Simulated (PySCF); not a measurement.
Dipole response of Rn+ (radon, charge +1)

[Xe] 4f14 5d10 6s2 6p5, 2P determinant. All numbers are calculated (PySCF 2.14, scalar relativity through the core potential, in aug-cc-pV5Z-PP with ECP60MDF (8s8p6d4f3g2h, 139 functions)). Coupled (time-dependent) response in atomic units; α is the mean over directions.

```tsv
method	mean α (bohr³)	α xx, yy, zz	C₆ (like pair)	S(−4)
M06	23.36	21.75, 24.16, 24.16	236.4	89.38
```

S(−4) is the Cauchy moment in α(ω) = α(0) + S(−4) ω² + …

Spin-orbit coupling is absent.

α(iu) at M06:

| u (hartree) | α(iu) (bohr³) |
| --- | --- |
| 0 | 23.36 |
| 0.0500 | 23.14 |
| 0.100 | 22.50 |
| 0.200 | 20.35 |
| 0.300 | 17.67 |
| 0.500 | 12.79 |
| 0.750 | 8.685 |
| 1.00 | 6.243 |
| 1.50 | 3.750 |
| 2.00 | 2.572 |
| 3.00 | 1.481 |
| 5.00 | 0.6917 |

A single London oscillator, α(iu) = α/(1 + u²/ω²), gives C₆ = (3/4) ω α². Matching the computed C₆ needs ω = 4 × 236.4 / (3 × 23.36²) = 0.578 hartree.

For an ion, C₆ is the dispersion term alone; charge-induced terms of lower order in 1/R come first.

The components differ because the open shell of this determinant is not spherical; for a pure term their mean is the scalar polarisability.

Energies and moments cover only the electrons outside the core potential. Spin-orbit coupling, absent here, splits the open shell strongly.
